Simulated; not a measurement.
C2H5FSn. Charge 0, multiplicity 1. Sn: def2 effective core potential. The bonds changed during the relaxation, so this is another structure than the one it started from. All single points use the PBE0-D4/def2-TZVP geometry.

```xyz
9

F    -1.849    0.193    0.807
C    -0.713   -0.426    0.541
C     0.457    0.036    1.020
Sn    0.856    0.992   -1.321
H    -0.841   -1.332   -0.039
H     0.482    0.891    1.682
H     1.335   -0.592    0.939
H    -0.858    0.906   -1.744
H     1.131   -0.667   -1.886
```

Question: What is the dipole moment at B3LYP/def2-TZVPP? (An estimate is asked.)

Answer: the program gave: 2.15 D, with components (0.57, -0.89, 1.88) D in this frame, pointing from negative to positive charge.

Question: And with PBE, r2SCAN, ωB97M-V? (An estimate is asked.)

Answer: the program gave: PBE 2.02 D, r2SCAN 2.16 D, ωB97M-V 2.25 D.

Question: Give the Mulliken charges with B3LYP, PBE, ωB97M-V in def2-TZVPP. (An estimate is asked.)

Answer: The calculation gave: 
```
atom  B3LYP    PBE  ωB97M-V
  F1  -0.16  -0.12    -0.15
  C2   0.13   0.08     0.12
  C3  -0.35  -0.32    -0.38
 Sn4   0.25   0.18     0.15
  H5   0.17   0.16     0.18
  H6   0.16   0.15     0.17
  H7   0.18   0.18     0.20
  H8  -0.17  -0.14    -0.14
  H9  -0.20  -0.17    -0.16
```

B3LYP here is the variant with VWN-RPA as its local correlation; programs differ in this.

Wall-clock times of runs on this molecule (9 atoms): PBE0-D4/def2-TZVPP single point, 1.8 s; B97M-V/def2-TZVPP single point, 6.5 s; wB97M-V/def2-TZVPP single point, 7.5 s; PBE0-D4/def2-TZVP relaxation, 27 s; PBE0-D4/def2-TZVP vibrational analysis, 77 s. They ran on 4 threads of Arm Neoverse V2. The hosts were shared, so the times are rough. The program was a development build.
